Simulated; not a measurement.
The multiplicity was assumed; other spin states weren't computed. def2 core potentials replace the inner electrons of Re.

B3LYP has the VWN-RPA correlation part, as in Gaussian. 

# [Re6Se8(H2O)6]2+ (charge 2, multiplicity 1)

Calculation: the program with B3LYP-D3(BJ)/def2-SVPD // PBE-D3(BJ)/def2-SVP.

```json
{
 "HOMO": "-11.77 eV",
 "LUMO": "-8.17 eV",
 "HOMO–LUMO gap": "3.60 eV",
 "total_energy": "-20139.2331 Ha"
}
```

```xyz
32

Re     1.8855     0.0006     0.0463
Re     0.0496     1.8867    -0.0074
Re    -0.0189     0.0384     1.8627
Re    -1.8370     0.0526    -0.0433
Re    -0.0005    -1.8371     0.0113
Re     0.0703     0.0115    -1.8594
Se     1.8088     1.8258     1.8437
Se     1.9016     1.7944    -1.7763
Se     1.7659    -1.7933     1.8668
Se     1.8510    -1.8274    -1.7467
Se    -1.8036     1.8640     1.7624
Se    -1.7168     1.8504    -1.8573
Se    -1.8595    -1.7546     1.7695
Se    -1.7639    -1.7704    -1.8490
O      4.0999    -0.0602     0.0674
H      4.5182    -0.4024     0.8851
H      4.5623     0.7709    -0.1693
O      0.1137     4.1009    -0.0521
H      0.3445     4.5468     0.7896
H     -0.6795     4.5511    -0.4108
O     -0.0438     0.0767     4.0783
H      0.2325    -0.7477     4.5304
H     -0.8780     0.3729     4.4989
O     -4.0524     0.1222    -0.0688
H     -4.5189    -0.7025     0.1805
H     -4.4654     0.4523    -0.8940
O      0.0104    -4.0520     0.0693
H      0.3912    -4.5067    -0.7108
H     -0.8378    -4.4945     0.2806
O      0.0937     0.0417    -4.0753
H     -0.1331    -0.7971    -4.5282
H      0.9099     0.3863    -4.4945
```
Charge +2, spin multiplicity 1.
